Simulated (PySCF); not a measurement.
A ladder of Hamiltonians for Lv¹¹⁴⁺ (livermorium, charge +114)

Occupied: 1s1/2. Hartree-Fock calculated with PySCF 2.14 in an uncontracted even-tempered set (15 s from 49 bohr⁻², ratio 2.7; 14 p from 58 bohr⁻², ratio 2.7), Gaussian nucleus throughout. NR is non-relativistic, sf-X2C the spin-free one-electron X2C Hamiltonian, X2C adds the bare one-electron spin-orbit term, X2C-SNSO screens it by Boettger's factors, DC is four-component Dirac-Coulomb, and the Gaunt and Breit terms are added at first order (total energies over the DC spinors, levels after relaxing the spinors in that mean field). QED terms are absent. Levels marked empty are virtual spinors of this ion.

```
   level (eV)         NR     sf-X2C        X2C   X2C-SNSO
        1s1/2  -181066.3  -232738.8  -232738.8  -232738.8
2s1/2 (empty)   -44511.7   -60971.5   -60971.5   -60971.5
2p1/2 (empty)   -44297.9   -49359.4   -61014.0   -60841.9
2p3/2 (empty)   -44297.9   -49359.4   -46323.2   -46345.7
3s1/2 (empty)   -19671.3   -25243.3   -25243.3   -25243.3
```

Q: Where do the four-component calculations put these levels?

A: 1s1/2: DC -233259.1, DC+Gaunt -232497.9, DC+Breit -232497.9; 2s1/2 (empty): DC -61058.7, DC+Gaunt -60959.0, DC+Breit -60971.9; 2p1/2 (empty): DC -60869.8, DC+Gaunt -60666.8, DC+Breit -60686.0; 2p3/2 (empty): DC -46371.7, DC+Gaunt -46303.4, DC+Breit -46323.1; 3s1/2 (empty): DC -25267.7, DC+Gaunt -25241.4, DC+Breit -25245.0 (eV).

```json
{"Hamiltonian": "NR", "E (hartree)": "-13380.3856", "E − E(DC) (hartree)": "3872.5395", "CPU seconds": "0.28"}
{"Hamiltonian": "sf-X2C", "E (hartree)": "-17233.6697", "E − E(DC) (hartree)": "19.2554", "CPU seconds": "0.17"}
{"Hamiltonian": "X2C", "E (hartree)": "-17233.6697", "E − E(DC) (hartree)": "19.2554", "CPU seconds": "0.17"}
{"Hamiltonian": "X2C-SNSO", "E (hartree)": "-17233.6697", "E − E(DC) (hartree)": "19.2554", "CPU seconds": "0.17"}
{"Hamiltonian": "DC", "E (hartree)": "-17252.9250", "E − E(DC) (hartree)": "0.0000", "CPU seconds": "2.8"}
{"Hamiltonian": "DC+Gaunt", "E (hartree)": "-17224.7940", "E − E(DC) (hartree)": "28.1310", "CPU seconds": "4.4"}
{"Hamiltonian": "DC+Breit", "E (hartree)": "-17224.7940", "E − E(DC) (hartree)": "28.1310", "CPU seconds": "39"}
```

Weight of the small component: 1s1/2 0.227, 2s1/2 0.0593, 2p1/2 0.0600, 2p3/2 0.0455, 3s1/2 0.0246.

The whole ladder took 48 s of wall time on 1 thread of Neoverse-V1 (shared host), launched as `OMP_NUM_THREADS=1 python relrun3.py TASK.json OUT` (a driver that calls PySCF for each Hamiltonian).
